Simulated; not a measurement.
Reactions of C2H8O2Sn (`C[O][SnH2][O]C`).

Computed with an electronic-structure code on PBE0-D4/def2-TZVP structures; ΔE is electronic, products minus reactants. CBS: MP2 limit from def2 TZ/QZ plus the TZ coupled-cluster correction, frozen cores. This one scheme is used for every species, atoms too. For atomizations the MP2-based limit and the directly extrapolated one differ by several kJ/mol either way, and by 10 to 25 for some Ge, Se and Sn compounds, so smaller differences from it don't rank the levels. Functionals use def2-TZVPP. B3LYP here is the variant with VWN-RPA as its local correlation; programs differ in this. No spin–orbit coupling; open shells (•) take unrestricted orbitals. Spin–orbit coupling would lower the free atoms: a little for C, O; strongly for Sn. Elements past krypton have def2 core potentials. For Br, Sn outer-core shells are correlated without core-valence functions, so the limit isn't a true one: a few kJ/mol of doubt a bond, and 10 to 20 or more in all where bonds break to atoms. Scalar relativity is left out up to krypton. One conformer a species, not always the lowest.

```tsv
reaction	B3LYP-D4 (kcal/mol)	ωB97M-V (kcal/mol)	ωB97X-V (kcal/mol)
`C[O][SnH2][O]C` + `N[SiH](N)O` → `CO[SiH](N)N` + `C[O][SnH2][OH]`	0.9	0.8	0.8
`C[O][SnH2][O]C` → `[CH2]` (triplet) + `C[O][SnH2][OH]`	91.4	92.5	95.1
`C[O][SnH2][O]C` → 2 C• + 8 H• + 2 O• + Sn•	1065.8	1068.8	1072.9
`C[O][SnH2][O]C` + H₂ → `C[O][SnH3]` + CH₃OH	2.5	1.5	1.9
`C[O][SnH2][O]C` + CH₃SH → `CSC` + `C[O][SnH2][OH]`	-10.4	-11.5	-10.9
`C[O][SnH2][O]C` + H₂O → `C[O][SnH2][OH]` + CH₃OH	1.4	1.0	0.9
`C[O][SnH2][O]C` + H–F → `C[O][SnH2][F]` + CH₃OH	-9.9	-10.1	-10.4
`C[O][SnH2][O]C` + CH₃NH₂ → `C[NH][SnH2][O]C` + CH₃OH	7.1	6.6	7.0
`C[O][SnH2][O]C` + NH₃ → `C[O][SnH2][NH2]` + CH₃OH	7.1	6.2	6.5
`C[O][SnH2][O]C` + HBr → `C[O][SnH2][Br]` + CH₃OH	-20.5	-20.9	-20.3
```

**Question.** Give the CCSD(T)/CBS values in the same order. (Best estimate.)

**Answer.** Computed: 1.4, 91.7, 1075.1, 3.8, -11.8, 2.1, -7.8, 6.5, 6.8, -20.5 kcal/mol.

Largest T1 diagnostic: 0.014, for `C[O][SnH2][F]`.

Wall-clock times of runs on species here (2 to 14 atoms): PBE0-D4/def2-TZVPP single point (19 runs), 0.05 to 15 s each on 2 to 4 threads, plus one NVIDIA H100 GPU for 2 of the runs; B97M-V/def2-TZVPP single point (16 runs), 0.15 to 12 s each on 2 to 4 threads; CCSD(T)/def2-TZVPP single point (19 runs), 0.1 s to 4.5 min each on 2 to 4 threads, plus one NVIDIA H100 GPU for 3 of the runs; PBE0-D4/def2-TZVP vibrational analysis (16 runs), 0.15 s to 2.8 min each on 2 to 4 threads. They ran on various AMD EPYC, Arm Neoverse and Intel Xeon processors (where recorded). Some hosts and some GPUs were shared, so the times are rough. The program was a development build.
